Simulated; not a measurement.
**What each rung costs, and what it gives**

The pair of Li⁺ (SMILES [Li+], atom 1) and C4H6 (SMILES C=CC=C, atoms 2–11), both closed shells, in one local arrangement (a lower one may exist), relaxed at PBE0-D4/def2-TZVP:

Li1  (-1.216, 1.047, -0.854)
C2  (0.928, -0.367, -1.546)
C3  (0.713, 0.094, -0.307)
C4  (-0.340, -0.416, 0.569)
C5  (-0.784, 0.243, 1.647)
H6  (0.371, -1.212, -1.944)
H7  (1.703, 0.050, -2.177)
H8  (1.323, 0.911, 0.077)
H9  (-0.793, -1.368, 0.295)
H10  (-0.323, 1.171, 1.978)
H11  (-1.583, -0.153, 2.262)
(Å)

Interaction energies are counterpoise-corrected; the time is that of the whole pair.

Computed with an electronic-structure code (basis: as named in each row); correlated methods freeze the cores. The outer core shell of Li, Na, Mg and K is correlated. B3LYP uses VWN-RPA correlation. Extrapolation: Hartree–Fock as exp(−7.88 √X), correlation as X^−2.97.

Times are rough, for one single point on 4 threads of a shared host (Intel Xeon 6975P-C).

The estimate by CCSD(T) at an estimated basis limit (MP2 extrapolated from triple and quadruple zeta, plus CCSD(T) − MP2 in triple zeta) is -28.45 kcal/mol.

```tsv
method	basis	time (s)	interaction energy (kcal/mol)	method less estimate
HF	STO-3G	under 1	-39.34	-10.89
PBE-D4	STO-3G	under 1	-41.00	-12.55
SPW92	def2-SVP	under 1	-30.84	-2.39
B3LYP-D4	6-31G	under 1	-29.61	-1.16
PBE-D4	def2-SVP	under 1	-28.76	-0.31
PBE0-D4	def2-SVP	under 1	-28.97	-0.52
PBE-D4	def2-TZVPPD	1	-30.14	-1.69
revPBE-D4	def2-TZVPPD	1	-28.58	-0.13
BLYP-D4	def2-TZVPPD	1	-28.80	-0.35
PBE0-D4	def2-TZVPPD	2	-30.94	-2.49
B3LYP-D4	def2-TZVPPD	2	-29.90	-1.45
wB97M-V	def2-SVP	2	-28.46	-0.02
CCSD(T)	def2-SVP	2	-23.71	4.74
HSE06-D4	def2-TZVPPD	2	-30.94	-2.49
r2SCAN-D4	def2-TZVPPD	2	-28.57	-0.12
wB97X-V	def2-TZVPPD	4	-30.13	-1.68
wB97M-V	def2-TZVPPD	4	-30.23	-1.78
B97M-V	def2-TZVPPD	4	-27.88	0.56
B2PLYP	def2-TZVPPD	4	-29.36	-0.91
MP2	def2-QZVPPD	16	-28.42	0.03
CCSD(T)	def2-TZVPPD	32	-27.59	0.86
```

The T1 diagnostic stays at or below 0.012. The restricted Hartree–Fock reference is unstable towards an unrestricted one at one or more of these structures.
